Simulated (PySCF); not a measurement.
The PySCF input:
```python
from pyscf import gto, scf, dft, solvent

mol = gto.M(
    atom='''
C    -1.183269   -0.071574   -0.029274
Si    0.560544    0.033906    0.013868
H    -1.815263    0.798827   -0.079366
H    -1.707506   -1.011913   -0.007787
H     1.458619   -1.113093    0.081642
H     1.316150    1.280934   -0.012994
''',
    basis='def2-svp',
    charge=0,
    spin=0,
    verbose=3,
)

mf = dft.RKS(mol)
mf.xc = 'm062x'
mf = mf.PCM()
mf.with_solvent.method = 'IEF-PCM'
mf.with_solvent.eps = 2.3741
mf.kernel()
```

Q: What does this run give for the total energy, dipole moment, Mulliken (on the basis functions themselves) charges in atom order, HOMO energy, nuclear repulsion energy?

A: 
```
Item                                                                                                                  Result
------------------------------------------------------------------  --------------------------------------------------------
total energy                                                                                                    -329.7676 Eh
dipole moment                                                                                                         0.86 D
Mulliken (on the basis functions themselves) charges in atom order  C1 -0.39, Si2 0.33, H3 0.08, H4 0.08, H5 -0.06, H6 -0.06
HOMO energy                                                                                                         -7.44 eV
nuclear repulsion energy                                                                                          50.7854 Eh
```
